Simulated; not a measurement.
Harmonic frequencies (cm⁻¹) at PBE0-D4/def2-TZVP from the program: 40, 76, 148, 213, 320, 389, 410, 565, 626, 643, 681, 717, 727, 792, 895, 943, 1090, 1157, 1226, 1238, 1401, 1473, 1538, 1927, 1935, 1949, 2634, 3067, 3144, 3644.

Each molecule was computed in one conformer, which needn't be the lowest.

Which molecule is it?
A. `[GaH2][NH]B1CS1`
B. `FC1(F)NCN1`
C. `FBN[CH2][SnH3]`
D. `C[SiH](O)S`

C.

Wall-clock times of runs on species here: PBE0-D4/def2-TZVP vibrational analysis (4 runs), 78 s to 3.5 min each. They ran on 2 to 4 threads of AMD EPYC 7R13 or Arm Neoverse V2 (where recorded), plus one NVIDIA H100 GPU for one of the runs. Some shared hosts and GPUs; development build.
